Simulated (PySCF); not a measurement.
Species: C4H10BNO.
Z-matrix (Å and degrees, PBE0-D3(BJ)/def2-SVP geometry), rows numbered from 1:
```
C 
C   1  1.3365
C   2  1.4961  1  123.50
C   2  1.5035  1  120.89  3  -178.59
O   4  1.4052  2  110.27  1  -130.51
B   5  1.3660  4  121.91  2  -172.88
N   6  1.4043  5  123.42  4    -0.39
H   1  1.0940  2  121.36  3  -178.77
H   1  1.0937  2  121.46  3     1.26
H   3  1.1009  2  109.94  1   122.64
H   3  1.1036  2  110.82  1  -119.84
H   3  1.0985  2  111.79  1     1.36
H   4  1.1104  2  108.52  1   109.17
H   4  1.1053  2  109.93  1    -7.96
H   6  1.2099  5  116.81  4   179.35
H   7  1.0096  6  121.38  5  -179.81
H   7  1.0109  6  124.90  5    -1.67
```

All values: B3LYP/def2-SVPD (PySCF, non-relativistic), on one gas-phase PBE0-D3(BJ)/def2-SVP geometry that isn't relaxed in the solvent. The solvent is an IEF-PCM continuum (Bondi radii, 1.10 Å for H, scaled by 1.2). Only the electrostatic response of the medium enters.

Gas phase at B3LYP/def2-SVPD: HOMO -7.07 eV, LUMO -0.08 eV, dipole 2.27 D.

Question: What does the continuum do to the energy, the frontier levels and the dipole at B3LYP/def2-SVPD in cyclohexane and water?

Answer: 
| solvent | ε | E(solvent) − E(gas) (kcal/mol) | polarisation term (kcal/mol) | distortion of the solute (kcal/mol) | HOMO (eV) | LUMO (eV) | dipole (D) |
| --- | --- | --- | --- | --- | --- | --- | --- |
| cyclohexane | 2.017 | -1.94 | -2.06 | 0.12 | -7.05 | -0.02 | 2.57 |
| water | 78.36 | -5.40 | -6.46 | 1.06 | -7.07 | -0.01 | 3.21 |

The first energy column is the sum of the next two and covers electrostatics alone. The atom shares or the degeneracy of the LUMO differ from the gas phase in water, so that column needn't follow one orbital. From cyclohexane to water the lowering changes by a factor 2.78, Onsager's factor (ε − 1)/(2ε + 1) by 2.43 and ε itself by 38.9.

Question: Which radius a makes the point-dipole formula ΔE = −[(ε − 1)/(2ε + 1)]·μ²/a³ give the value in water, with the gas-phase dipole?

Answer: μ = 0.895 au and |ΔE| = 0.00861 Eh give a = 1.89 Å; the farthest nucleus lies 4.00 Å from the centroid of the nuclei, so such a sphere wouldn't even hold the nuclei. The formula assumes a rigid point dipole at the centre of a sphere.

Question: How does the static polarisability (B3LYP/def2-SVPD, frozen core, with the continuum's full static response) change?

Answer: 
```json
{"medium": "gas", "isotropic (au)": "78.6", "principal values (au)": "62.5, 76.5, 96.8", "⟨r²⟩ of the electrons (bohr²)": "1032.1"}
{"medium": "cyclohexane", "isotropic (au)": "87.4", "principal values (au)": "69.9, 85.4, 107.0", "⟨r²⟩ of the electrons (bohr²)": "1031.7"}
{"medium": "water", "isotropic (au)": "104.9", "principal values (au)": "87.6, 102.4, 124.6", "⟨r²⟩ of the electrons (bohr²)": "1031.0"}
```

The isotropic value in water is 1.33 times the gas-phase one; no cavity-field correction is applied. ⟨r²⟩ is taken about the centre of nuclear charge.

Rough CPU time on one thread of a shared machine: about 70 s. This is the whole response run at B3LYP/def2-SVPD in water, SCF included.

Time and hardware: 3 timed runs behind this (TDDFT B3LYP/def2-SVPD; inputs of 17 atoms) took 73 to 94 s of wall time each, on one thread (processor not recorded).
